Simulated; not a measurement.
Reactions of C₂H₈AlClSi, SMILES `[SiH3][CH2][AlH][CH2]Cl`.

Computed with an electronic-structure code on PBE0-D4/def2-TZVP structures; ΔE is electronic, products minus reactants. CCSD(T)/CBS is the MP2 limit (def2-TZVPP, def2-QZVPP) plus CCSD(T) − MP2 in def2-TZVPP, frozen cores. This one scheme is used for every species. Functionals use def2-TZVPP. For Se outer-core shells are correlated without core-valence functions, which leaves a few kJ/mol of doubt a bond. Scalar relativity is left out up to krypton. One conformer a species, not always the lowest. Close contacts that the SMILES don't draw, and that count in the energies: Cl···Al 2.48 Å in `[SiH3][CH2][AlH][CH2]Cl`; Cl···Al 2.56 Å in `C[CH]([AlH2])[SiH2]Cl`; Cl···Al 2.70 Å in `[NH2][AlH][CH2]Cl`; Al···Cl 2.46 Å in `Cl[CH2][AlH][Cl]`.

```json
{"reaction": "`[SiH3][CH2][AlH][CH2]Cl` + `F[SiH2][SeH]` → `Cl[CH2][AlH][SeH]` + `F[SiH2]C[SiH3]`", "ωB97X-V (kcal/mol)": "-11.1", "r2SCAN-D4 (kcal/mol)": "-9.8", "PBE0-D4 (kcal/mol)": "-10.7"}
{"reaction": "`[SiH3][CH2][AlH][CH2]Cl` → `C[CH]([AlH2])[SiH2]Cl`", "ωB97X-V (kcal/mol)": "-27.7", "r2SCAN-D4 (kcal/mol)": "-26.5", "PBE0-D4 (kcal/mol)": "-27.8"}
{"reaction": "`[SiH3][CH2][AlH][CH2]Cl` + `C=CCl` → `[SiH3]C/C=C/Cl` + `[AlH2][CH2]Cl`", "ωB97X-V (kcal/mol)": "15.8", "r2SCAN-D4 (kcal/mol)": "18.7", "PBE0-D4 (kcal/mol)": "16.6"}
{"reaction": "`[SiH3][CH2][AlH][CH2]Cl` + NH₃ → `[NH2][AlH][CH2]Cl` + `C[SiH3]`", "ωB97X-V (kcal/mol)": "-18.3", "r2SCAN-D4 (kcal/mol)": "-17.7", "PBE0-D4 (kcal/mol)": "-16.6"}
{"reaction": "`[SiH3][CH2][AlH][CH2]Cl` + HCl → `Cl[CH2][AlH][Cl]` + `C[SiH3]`", "ωB97X-V (kcal/mol)": "-37.3", "r2SCAN-D4 (kcal/mol)": "-37.6", "PBE0-D4 (kcal/mol)": "-36.3"}
{"reaction": "`[SiH3][CH2][AlH][CH2]Cl` → `[SiH3][AlH][CH2]CCl`", "ωB97X-V (kcal/mol)": "13.0", "r2SCAN-D4 (kcal/mol)": "14.5", "PBE0-D4 (kcal/mol)": "11.6"}
{"reaction": "`[SiH3][CH2][AlH][CH2]Cl` + H₂ → `[AlH2][CH2]Cl` + `C[SiH3]`", "ωB97X-V (kcal/mol)": "1.8", "r2SCAN-D4 (kcal/mol)": "5.3", "PBE0-D4 (kcal/mol)": "3.4"}
{"reaction": "`[SiH3][CH2][AlH][CH2]Cl` + `F[SiH3]` → `[AlH2][CH2]Cl` + `F[SiH2]C[SiH3]`", "ωB97X-V (kcal/mol)": "4.3", "r2SCAN-D4 (kcal/mol)": "6.5", "PBE0-D4 (kcal/mol)": "5.2"}
{"reaction": "`[SiH3][CH2][AlH][CH2]Cl` + `N=C[SiH3]` → `[SiH3][CH2][AlH][SiH3]` + `N=CCCl`", "ωB97X-V (kcal/mol)": "1.6", "r2SCAN-D4 (kcal/mol)": "2.3", "PBE0-D4 (kcal/mol)": "-0.4"}
{"reaction": "`[SiH3][CH2][AlH][CH2]Cl` + `[SiH3]S` → `[SiH3][CH2][AlH][S][SiH3]` + `CCl`", "ωB97X-V (kcal/mol)": "-28.5", "r2SCAN-D4 (kcal/mol)": "-28.0", "PBE0-D4 (kcal/mol)": "-29.1"}
```

Question: Give the CCSD(T)/CBS values in the same order. (Best estimate.)

Answer: the program gave: -11.4, -27.3, 17.0, -17.7, -36.8, 13.8, 3.5, 5.2, 2.7, -29.1 kcal/mol.

Largest T1 diagnostic: 0.012, for `N=C[SiH3]`.

Wall times of runs on species here (2 to 14 atoms): PBE0-D4/def2-TZVPP single point (22 runs), 0.05 to 7.5 s each; r2SCAN-D4/def2-TZVPP single point (22 runs), 0.2 to 9.5 s each; CCSD(T)/def2-QZVPP single point (6 runs), 0.15 to 41 s each; MP2/def2-QZVPP single point (15 runs), 5.5 to 48 s each; PBE0-D4/def2-TZVP vibrational analysis (15 runs), 0.15 s to 5.4 min each; CCSD(T)/def2-TZVPP single point (22 runs), 0.1 s to 20 min each. They ran on 2 to 4 threads of various AMD EPYC, Arm Neoverse and Intel Xeon processors (where recorded). Some hosts were shared, so the times are rough. The program was a development build.
